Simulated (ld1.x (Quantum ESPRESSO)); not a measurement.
# How hard is this Mg (Z = 12) PAW potential?

```
Element                 : magnesium
Generator               : ld1.x (Quantum ESPRESSO) 7.5
Type                    : PAW
Functional              : LDA (PZ)
Relativity              : non-relativistic
Frozen core             : [He]
Valence charge          : 10
Reference configuration : 2s2 2p6 3s2 3p0
Partial waves           : 2s (bound): rcut 1.05, rcutus 1.30 bohr; 3s (bound): rcut 1.05, rcutus 1.30 bohr; 2p (bound): rcut 1.15, rcutus 1.50 bohr; 3p (bound, empty): rcut 1.15, rcutus 1.50 bohr; 3d channel at -0.1 Ry: rcut 1.35, rcutus 1.55 bohr; 3d channel at 2.4 Ry: rcut 1.35, rcutus 1.55 bohr
Local potential         : all-electron potential smoothed inside 1.30 bohr (lloc = -1)
Core correction         : Bessel-smoothed model core inside 1.10 bohr
Augmentation charge     : PSQ, inside the norm-conserving radii
```

The pseudo-atom Hamiltonian at the reference potential is diagonalised in spherical Bessel functions j_l(qr) that vanish at 20 bohr, with q² up to the cutoff. All-electron valence levels (Ry): 2s -5.8060, 3s -0.3513, 2p -3.4365, 3p -0.1018.

Task: How do the lowest levels (Ry) of each channel move with the cutoff, and are there ghosts?

Result:

```csv
cutoff (Ry),s #1,s #2,s #3,p #1,p #2,d #1,d #2,f #1,f #2,Σ f·Δε (mRy)
8,-5.3203,-0.2580,0.0159,-2.8315,-0.0496,0.0549,0.1346,0.1094,0.2321,4788.4
12,-5.6303,-0.2838,0.0125,-3.2186,-0.0608,0.0548,0.1344,0.1094,0.2321,1794.1
21,-5.7849,-0.3081,0.0093,-3.4102,-0.0697,0.0548,0.1343,0.1094,0.2321,286.8
30,-5.8033,-0.3224,0.0075,-3.4340,-0.0750,0.0548,0.1342,0.1094,0.2321,78.5
40,-5.8055,-0.3408,0.0052,-3.4361,-0.0833,0.0548,0.1342,0.1094,0.2321,24.4
50,-5.8057,-0.3495,0.0040,-3.4362,-0.0968,0.0548,0.1342,0.1094,0.2321,6.0
70,-5.8060,-0.3511,0.0038,-3.4365,-0.1012,0.0548,0.1342,0.1094,0.2321,0.8
90,-5.8060,-0.3513,0.0038,-3.4365,-0.1016,0.0548,0.1342,0.1094,0.2321,0.4
400,-5.8060,-0.3513,0.0038,-3.4365,-0.1017,0.0548,0.1342,0.1094,0.2321,0.0
```

Result: no extra level below or beside the all-electron valence levels (s, p, d, f tested); 10 mRy is reached at 50 Ry and 1 mRy at 70 Ry.

Test run stopped at test 1 of 9 (negative rho).

Cost: the run behind this needed 2 s of wall time on one thread (processor not recorded).
